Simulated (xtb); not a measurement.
The aim was a calculation of BiI3, triplet, at a GFN2-xTB geometry (such geometries of metal compounds can be far from the true shape) (a higher spin typed on purpose: for a closed-shell molecule this is an excited state), atoms displaced at random by about 0.06 Å a coordinate with GFN2-xTB run with xtb 6.7.1.

xtb was given this input:
```
$ xtb mol.xyz --gfn 2 --chrg 0 --uhf 2 --ohess --iterations 3 --json

# file mol.xyz
4

Bi    -0.22835541    -0.24377167    -0.00984295
I      0.85802170    -2.93292749     0.12678872
I      2.01982126     1.65321386     0.12666248
I     -2.58356657     1.57312204    -0.09580505
```

It wrote (shortened):

```
   1    -13.6372550 -0.136373E+02  0.257E+01    3.00       0.0  T
   2    -13.8054462 -0.168191E+00  0.969E+00    2.03       1.0  T
   3    -13.8588376 -0.533913E-01  0.723E+00    2.53       1.0  T

   *** convergence criteria cannot be satisfied within 3 iterations ***

         #    Occupation            Energy/Eh            Energy/eV
      -------------------------------------------------------------
         1        2.0000           -1.0052032             -27.3530
       ...           ...                  ...                  ...
         8        2.0000           -0.4409879             -11.9999
         9        2.0000           -0.4408616             -11.9965
        10        2.0000           -0.4388619             -11.9420
        11        1.9964           -0.4287541             -11.6670
        12        1.8566           -0.4251156             -11.5680
        13        1.1471           -0.4217480             -11.4763
ERROR STOP

Error termination. Backtrace:
        14        1.0000           -0.3611700              -9.8279 (HOMO)
        15                         -0.2681832              -7.2976 (LUMO)
        16                         -0.2112728              -5.7490
        17                         -0.0110709              -0.3013
        18                         -0.0100989              -0.2748
        19                         -0.0003652              -0.0099
       ...                                ...                  ...
        31                          0.2916062               7.9350
      -------------------------------------------------------------
                  HL-Gap            0.0929868 Eh            2.5303 eV
             Fermi-level           -0.3690472 Eh          -10.0423 eV

 transition dipole moment (au) for excitation:          13          14
     X       Y       Z
  -0.0888  -0.0587   0.0534  total (au/Debye):    0.119   0.303
 dE (eV)             :    1.648
 oscillator strength :  0.80949E-03

########################################################################
[ERROR] Program stopped due to fatal error
-3- Single point calculation terminated
-2- xtb_calculator_singlepoint: Electronic structure method terminated
-1- scf: Self consistent charge iterator did not converge
########################################################################

abnormal termination of xtb
```

Q: Find the mistake and give the fix.

A: --iterations 3 is too few SCF cycles. The run doesn't converge: `-1- scf: Self consistent charge iterator did not converge`. Mend: leave the default.
```diff
-$ xtb mol.xyz --gfn 2 --chrg 0 --uhf 2 --ohess --iterations 3 --json
+$ xtb mol.xyz --gfn 2 --chrg 0 --uhf 2 --ohess --json
```
The mended run converges to -13.87908 Eh.
